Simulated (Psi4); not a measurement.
H$_{2}$S, charge +1, doublet, at a GFN2-xTB geometry (a state made from the parent by changing its charge; the spin is typed, not shown lowest).

Input for Psi4:
```
memory 2 GB

molecule {
1 2
S    -0.00036152   -0.00213359    0.10390253
H    -0.03847239    1.00861520   -0.81100328
H     0.04425671   -0.97447779   -0.85143727
}

set {
  basis 6-311g**
  reference uks
}

energy('m06-2x')
print_variables()
```

Q: What does this run give for the <S^2>, nuclear repulsion energy?

A: 
- <S^2> = 0.754
- nuclear repulsion energy = 12.6825 Eh

The <S^2> belongs to the state on which the SCF converged, which isn't shown to be the lowest. The nuclear repulsion energy depends only on the geometry and the nuclear charges.
